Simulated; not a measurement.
Reactions of C₂H₈FNSi, SMILES `CN([SiH3])CF`.

Isolated molecules relaxed with PBE0-D4/def2-TZVP; ΔE leaves out vibrations. CCSD(T)/CBS adds triple-zeta CCSD(T) − MP2 to the extrapolated MP2 energy (def2 sets, frozen cores). This one scheme is used for every species. DFT in def2-TZVPP. def2 core potentials past Kr. For As, In, Sn outer-core shells are correlated without core-valence functions, which leaves a few kJ/mol of doubt a bond. Scalar relativity is left out up to krypton. One conformer a species, not always the lowest.

```tsv
reaction	ωB97M-V (kcal/mol)
`CN([SiH3])CF` + `C[SiH](N)O` → `C[SiH](N)O[SiH3]` + `CNCF`	-15.7
`CN([SiH3])CF` + `[CH3][InH2]` → `C[CH2][InH2]` + `FCN[SiH3]`	-2.9
`CN([SiH3])CF` + `[NH2][SnH2][OH]` → `[OH][SnH2][NH][SiH3]` + `CNCF`	-5.8
`CN([SiH3])CF` + `N[SiH](O)F` → `N[SiH](F)OCF` + `CN[SiH3]`	6.9
`CN([SiH3])CF` + `CC=N` → `C/C=N/CF` + `CN[SiH3]`	3.1
`CN([SiH3])CF` + `N#COCF` → `N#COC(F)[SiH3]` + `CNCF`	16.0
`CN([SiH3])CF` + `[SiH3][AsH2]` → `C[AsH][SiH3]` + `FCN[SiH3]`	-8.6
`CN([SiH3])CF` + `FBN[SiH3]` → `FBN([SiH3])[SiH3]` + `CNCF`	-1.2
`CN([SiH3])CF` + `O[SiH]([SiH3])S` → `O[SiH](S)[SiH2][SiH3]` + `CNCF`	8.2
`CN([SiH3])CF` + `OBO` → `OB(O)[SiH3]` + `CNCF`	18.7
```

(1) Give the CCSD(T)/CBS values in the same order. (Best estimate.)

Largest T1 diagnostic: 0.014, for `N#COC(F)[SiH3]`.

Answers

(1) Computed: -15.7, -3.7, -6.0, 7.7, 3.1, 16.5, -9.1, -1.5, 7.5, 18.4 kcal/mol.

Wall-clock times of runs on species here (6 to 14 atoms): PBE0-D4/def2-TZVPP single point (24 runs), 1.1 to 6 s each on 2 to 4 threads, plus one NVIDIA H100 GPU for one of the runs; PBE0-D4/def2-TZVP vibrational analysis (17 runs), 29 s to 3.2 min each on 2 to 4 threads. They ran on various AMD EPYC, Arm Neoverse and Intel Xeon processors (where recorded). Some hosts and some GPUs were shared, so the times are rough. The program was a development build.
